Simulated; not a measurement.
Neutral tennessine inside a hard spherical wall (all orbitals vanish at R), configuration held at [Rn] 5f14 6d10 7s2 7p5 and not refilled when levels cross. Method: scalar-relativistic Kohn-Sham, LDA (Slater exchange, Perdew-Wang correlation), spin-unpolarised, spherical densities, point nucleus; computed with a radial shooting solver on a logarithmic mesh with Libxc functionals. Eigenvalues in eV, with the zero of energy where the potential of the charges vanishes at infinity; a dash marks a level that is unbound or too diffuse for the functional's potential to be trusted. A positive occupied level is held by the wall or, in an anion where self-interaction has pushed it up, behind a barrier. The pressure on the wall is -dE/dV.

R (bohr)  E (hartree)  kinetic (hartree)    e(6p)    e(6d)    e(7s)   e(7p)  e(7d, empty)  e(6f, empty)  pressure (GPa)
free      -53158.1064          76107.443  -103.13  -31.228  -25.503  -6.343             -             -               0
15        -53158.1064          76107.447  -103.13  -31.228  -25.503  -6.343         0.946         2.444        < 0.0001
10        -53158.1062          76107.447  -103.12  -31.210  -25.486  -6.328         1.637         4.501         0.00746
6         -53158.0562          76107.790  -101.79  -29.924  -24.312  -5.189         5.786         9.748            4.32
5         -53157.9143          76108.569  -99.764  -27.992  -22.593  -3.208        10.349        13.366            24.5
4         -53157.3151          76111.521  -94.884  -23.456  -18.495   2.547        21.760        20.707             172
1.5       -53033.9340          76560.461   71.412   173.57   289.88  430.07        555.76        291.84          382000

Run times: 7 timed runs behind this took 0.21 to 0.24 s of wall time each (median 0.22 s), on one thread (processor not recorded).
